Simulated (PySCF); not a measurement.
## Ionisation energy of Cf(58+) by level of theory

Cf(58+) [Kr] 4d4 (5D) → Cf(59+) [Kr] 4d3 (4F), as a difference of total energies. All numbers are calculated (PySCF 2.14, the spin-free X2C one-electron Hamiltonian (Gaussian nucleus), in an uncontracted even-tempered set (18 s from 8.9 bohr⁻², ratio 2.5; 14 p from 12 bohr⁻², ratio 2.5; 8 d from 12 bohr⁻², ratio 2.5; 4 f from 49 bohr⁻², ratio 2.7; 3 g from 73 bohr⁻², ratio 2.7)). Correlated levels: outer shells: [Ar] 3d10 frozen; virtual orbitals above 40 to 60 times the deepest correlated orbital energy dropped. The calculations carry no spin-orbit coupling.

```csv
method,ionisation energy (eV)
UHF,3706.8
LDA,3707.9
PBE,3707.7
PBE0,3708.0
r2SCAN,3707.7
MP2 (outer shells),3706.8
SCS-MP2 (outer shells),3706.5
```

Spin-orbit coupling is strong in these open shells (close to jj coupling). The scalar numbers leave it out and a first-order estimate fails, so it can dominate the gap to the real levels.

Breit and QED terms and the two-electron picture change are absent.

For comparison: 3747 ± 6 eV (theoretical estimate listed by NIST; NIST Atomic Spectra Database, ionization energies).
